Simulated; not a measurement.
Consider the formal exchange of groups at a Ga–N bond: `[NH2][Ga]([SH])[Cl]` + `C#CNC` → `C[NH][Ga]([SH])[Cl]` + `C#CN`.

Isolated molecules relaxed with PBE0-D4/def2-TZVP; ΔE leaves out vibrations. CBS: MP2 limit from def2 TZ/QZ plus the TZ coupled-cluster correction, frozen cores. This one scheme is used for every species. For Ga outer-core shells are correlated without core-valence functions, which leaves a few kJ/mol of doubt a bond. Scalar relativity is left out up to krypton. Each species was taken in one conformer, which may not be the lowest.

```tsv
species	SCS-MP2/def2-TZVPP energy (Eh)
`[NH2][Ga]([SH])[Cl]`	-2837.43413
`C#CNC`	-171.62871
`C[NH][Ga]([SH])[Cl]`	-2876.64177
`C#CN`	-132.41583
```

Problem. Work out ΔE.

Solution. ΔE = (-2876.64177) + (-132.41583) − (-2837.43413) − (-171.62871) = 0.00524 Eh = +3.3 kcal/mol. CCSD(T)/CBS gives +3.0 kcal/mol.

Largest T1 diagnostic among the species: 0.012.

In def2-TZVPP, CCSD(T) changes the Hartree–Fock value by −1.3 kcal/mol (the triples alone add −0.1 kcal/mol) and MP2 changes it by −1.0 kcal/mol. Leaving LDA and LC-ωPBE aside and taking each functional with its dispersion term where it has one, the values, not all of them listed here, spread over 0.7 kcal/mol, from BLYP-D4 to B2PLYP.

Wall-clock times of runs on species here (6 to 10 atoms): BLYP-D4/def2-TZVPP single point (4 runs), 0.5 to 8.6 s each; PBE0-D4/def2-TZVP vibrational analysis (4 runs), 15 s to 6.8 min each. They ran on 2 to 4 threads of Intel Xeon at 2.5 GHz (where recorded). Some hosts were shared, and the program was a development build.
